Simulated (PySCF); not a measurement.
# Functional dependence of a UV spectrum

Compound: C₃H₇PSi.
Numbering: `[CH3:1][C:2]#[C:3][SiH2:4][PH2:5]` (hydrogens: H6, H7, H8 on C1; H9, H10 on Si4; H11, H12 on P5)

Linear-response calculations in the def2-SVPD basis (PySCF; singlets by full response, triplets Tamm–Dancoff, core orbitals frozen in the response; HF means time-dependent Hartree–Fock). 'Strongest' is the level of largest summed f among the singlets computed (10 roots, of which the last may lack a degenerate partner); it can jump between rows when another state enters that window. S1 is the lowest singlet of each run and needn't be the same state throughout; f(S1) is that of one state. Geometry: PBE0-D3(BJ)/def2-SVP, one conformer, isolated molecule.

| functional | kind | S1 (eV) | f(S1) | strongest (eV) | T1 (eV) | HOMO (eV) | gap (eV) | ionisation energy, ΔSCF (eV) |
| --- | --- | --- | --- | --- | --- | --- | --- | --- |
| LDA | LDA | 5.30 | 0.001 | 5.44 | 4.65 | -6.22 | 4.98 | 8.89 |
| PBE | GGA | 5.37 | 0.001 | 5.50 | 4.56 | -6.11 | 5.07 | 8.74 |
| B3LYP | global hybrid, 20% exact exchange | 5.67 | 0.001 | 6.48 | 4.72 | -6.98 | 6.62 | 8.97 |
| PBE0 | global hybrid, 25% exact exchange | 5.72 | 0.001 | 6.63 | 4.67 | -7.21 | 7.02 | 9.01 |
| CAM-B3LYP | range-separated hybrid | 5.79 | 0.000 | 6.89 | 4.80 | -8.45 | 9.31 | 9.21 |
| wB97X-D | range-separated hybrid | 5.81 | 0.000 | 6.96 | 4.86 | -9.00 | 10.50 | 9.22 |
| LC-wPBE | range-separated hybrid | 5.89 | 0.000 | 7.31 | 4.74 | -9.80 | 11.72 | 9.45 |
| HF | Hartree–Fock | 5.51 | 0.000 | 7.65 | 4.25 | -9.66 | 11.97 | not settled |

Problem. What does BHandHLYP (global hybrid, 50% exact exchange) give?

Solution. S1 (eV) 5.75, f(S1) 0.000, strongest (eV) 7.01, T1 (eV) 4.72, HOMO (eV) -8.16, gap (eV) 8.92, ionisation energy, ΔSCF (eV) 9.11. S1 runs from 5.30 eV (LDA) to 5.89 eV (LC-wPBE), a spread of 0.58 eV, while the orbital gap spreads over 7.0 eV. −ε(HOMO) comes closest to its own ΔSCF ionisation energy with wB97X-D (-0.22 eV) and misses most with LDA (-2.67 eV). 'Not settled' means that the ion's SCF failed to converge or may have ended in another state than the lowest.

Time and hardware: 9 timed runs behind this (inputs of 12 atoms) took 13 s to 3 min of wall time each (median 2.1 min), on one thread of Arm Neoverse N1 or Arm Neoverse V1. For example: TDDFT HF/def2-SVPD, 13 s; TDDFT LC-wPBE/def2-SVPD, 2 min; TDDFT B3LYP/def2-SVPD, 2.1 min; TDDFT wB97X-D/def2-SVPD, 2.3 min; TDDFT LDA/def2-SVPD, 2.3 min; TDDFT PBE0/def2-SVPD, 3 min. This isn't a like-for-like benchmark. The hosts were shared with other jobs.
